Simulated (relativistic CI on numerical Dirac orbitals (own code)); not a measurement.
## Slater and spin-orbit integrals, Lr XXXII

These numbers are calculated, not measured: Dirac-Coulomb-Breit CI, separate exchange-only KLI orbitals for each configuration, a model potential for QED, unscaled Slater integrals (own radial code, finite nucleus).

Slater integrals F^k, G^k are unscaled and averaged over j, outside the closed core [Kr] 4d10 4f14; ζ comes from projecting the Hamiltonian with its Breit term on Σ l·s of the shell.

- 5s2 5p6 5d4: F^2(5d,5d) = 169530, F^4(5d,5d) = 117480, ζ(5d) = 74749 cm⁻¹; <r>(5d) = 0.6131, <r^2>(5d) = 0.4226 (bohr units).
- 5s2 5p6 5d3 5f: F^2(5d,5d) = 169530, F^4(5d,5d) = 117480, ζ(5d) = 74945, F^2(5d,5f) = 160860, F^4(5d,5f) = 110260, G^1(5d,5f) = 198850, G^3(5d,5f) = 128240, G^5(5d,5f) = 94047, ζ(5f) = 12838 cm⁻¹; <r>(5d) = 0.613, <r^2>(5d) = 0.4224, <r>(5f) = 0.6559, <r^2>(5f) = 0.4876 (bohr units).
- 5s2 5p5 5d5: ζ(5p) = 741580, F^2(5d,5d) = 169610, F^4(5d,5d) = 117530, F^2(5p,5d) = 174900, G^1(5p,5d) = 215850, G^3(5p,5d) = 138180, ζ(5d) = 75026 cm⁻¹; <r>(5p) = 0.5619, <r^2>(5p) = 0.354, <r>(5d) = 0.6127, <r^2>(5d) = 0.4221 (bohr units).

Problem. Give the Racah parameters of the d shell in 5s2 5p6 5d4.

Solution. B = F²/49 − 5F⁴/441 = 2128 cm⁻¹ and C = 35F⁴/441 = 9324 cm⁻¹.

Averages of the first 10 configurations, taken without configuration mixing, which lowers the lowest level and can move excited configurations by several eV; other configurations of the list can lie among them:

```
    Configuration  Parity  States  Average energy above the lowest level (eV)
      5s2 5p6 5d4    even     210                                        58.0
   5s2 5p6 5d3 5f     odd    1680                                       242.7
      5s2 5p5 5d5     odd    1512                                       259.9
   5s2 5p6 5d3 6s    even     240                                       268.9
   5s2 5p6 5d3 5g    even    2160                                       410.7
       5s 5p6 5d5    even     504                                       449.4
   5s2 5p6 5d3 6p     odd     720                                       349.8
5s2 5p6 5d2 5f 6s     odd    1260                                       454.9
    5s 5p6 5d4 5f     odd    5880                                       633.0
5s2 5p6 5d2 6s 6p     odd     540                                       562.3
```

The run behind this took 2.1 s of wall time on one thread of Arm Neoverse V2. The host was shared, so the time is rough.
